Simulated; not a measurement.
Lr7+, configuration [Rn] 5f10 (the NIST ground configuration).

All-electron calculation, scalar-relativistic Kohn-Sham, PBEsol, spin-polarised, spherical densities, finite nucleus; open shells are filled with parallel spins first (spin-orbit coupling, left out, can overturn this in heavy ions); Fermi nuclear charge, rms radius 5.95 fm (estimated from 0.836 A^(1/3) + 0.57 fm). Program: a radial shooting solver on a logarithmic mesh with Libxc functionals.

Energy parts (hartree):
total: -37471.0597
kinetic: 46576.5233
electron-nucleus: -96799.6054
Hartree: 13321.2946
exchange-correlation: -569.2722

Orbitals (lengths in bohr, moments of r in powers of bohr; <r^-3> diverges for s and p1/2):
| orbital | occ. | eigenvalue (hartree) | <1/r> | <r^-3> | <r^4> | <r^2> |
|---|---|---|---|---|---|---|
| 1s up | 1 | -5652.418 | 152.9 | - | 1.045e-07 | 0.0001870 |
| 1s down | 1 | -5652.418 | 152.9 | - | 1.045e-07 | 0.0001870 |
| 2s up | 1 | -1109.316 | 36.13 | - | 0.00001346 | 0.002749 |
| 2s down | 1 | -1109.314 | 36.13 | - | 0.00001346 | 0.002749 |
| 2p up | 3 | -879.7114 | 27.99 | 78080 | 0.00001404 | 0.002641 |
| 2p down | 3 | -879.7099 | 27.99 | 78080 | 0.00001404 | 0.002641 |
| 3s up | 1 | -292.8814 | 13.13 | - | 0.0004738 | 0.01769 |
| 3s down | 1 | -292.8528 | 13.13 | - | 0.0004738 | 0.01769 |
| 3p up | 3 | -230.7164 | 10.89 | 19820 | 0.0006262 | 0.02000 |
| 3p down | 3 | -230.6857 | 10.89 | 19820 | 0.0006261 | 0.02000 |
| 3d up | 5 | -185.9633 | 9.951 | 1955 | 0.0004932 | 0.01686 |
| 3d down | 5 | -185.9385 | 9.951 | 1955 | 0.0004931 | 0.01686 |
| 4s up | 1 | -82.29138 | 5.762 | - | 0.009067 | 0.07977 |
| 4s down | 1 | -82.27231 | 5.761 | - | 0.009066 | 0.07977 |
| 4p up | 3 | -62.07991 | 4.888 | 5529 | 0.01351 | 0.09660 |
| 4p down | 3 | -62.06338 | 4.888 | 5528 | 0.01350 | 0.09658 |
| 4d up | 5 | -45.02754 | 4.402 | 507.9 | 0.01650 | 0.1042 |
| 4d down | 5 | -45.00893 | 4.402 | 507.9 | 0.01648 | 0.1042 |
| 4f up | 7 | -28.12738 | 4.061 | 118.1 | 0.01616 | 0.09713 |
| 4f down | 7 | -28.09924 | 4.062 | 118.1 | 0.01613 | 0.09707 |
| 5s up | 1 | -22.38880 | 2.691 | - | 0.1416 | 0.3191 |
| 5s down | 1 | -22.30661 | 2.696 | - | 0.1409 | 0.3184 |
| 5p up | 3 | -15.81471 | 2.270 | 1479 | 0.2422 | 0.4142 |
| 5p down | 3 | -15.71395 | 2.274 | 1485 | 0.2413 | 0.4133 |
| 5d up | 5 | -9.83636 | 1.927 | 117.0 | 0.4363 | 0.5439 |
| 5d down | 5 | -9.72580 | 1.929 | 117.4 | 0.4367 | 0.5436 |
| 5f up | 7 | -4.27655 | 1.473 | 17.70 | 1.374 | 0.9022 |
| 5f down | 3 | -4.17053 | 1.468 | 17.59 | 1.424 | 0.9145 |
| 6s up | 1 | -6.24273 | 1.211 | - | 2.600 | 1.368 |
| 6s down | 1 | -6.15945 | 1.203 | - | 2.654 | 1.382 |
| 6p up | 3 | -4.47625 | 0.9809 | 300.1 | 5.434 | 1.969 |
| 6p down | 3 | -4.41843 | 0.9722 | 293.0 | 5.586 | 1.996 |
| 6d up | 0 | -2.88722 | 0.7546 | 18.54 | 14.61 | 3.198 |
| 6d down | 0 | -2.85544 | 0.7464 | 18.00 | 15.11 | 3.252 |
| 7s up | 0 | -2.58345 | 0.5881 | - | 39.35 | 5.409 |
| 7s down | 0 | -2.56561 | 0.5850 | - | 40.23 | 5.468 |

The highest occupied level is 5f down at -113.49 eV. Summed over all electrons, <r^2> = 35.75 bohr^2, which gives a Langevin (diamagnetic) susceptibility term of -28.3 x 10^-6 cm^3/mol. Spin moment in Bohr magnetons: 4. The density falls to 0.001 e/bohr^3 at r = 2.77 bohr. For comparison, the ionisation energy in NIST's Atomic Spectra Database is 121 eV (theoretical). In exact Kohn-Sham theory the highest level is minus the ionisation energy, but local and semilocal functionals leave it too shallow, through self-interaction and a potential that decays too fast; potentials with the right tail come closer. The electron density at the nucleus is 1.779e+07 e/bohr^3 (large components only). The spin density at the nucleus is -19.69 e/bohr^3 (1s 0.04, 2s -5.81, 3s -32.57, 4s 27.43, 5s -92.52, 6s 83.74).

Timing: the run behind this took 0.34 s on one thread (processor not recorded).
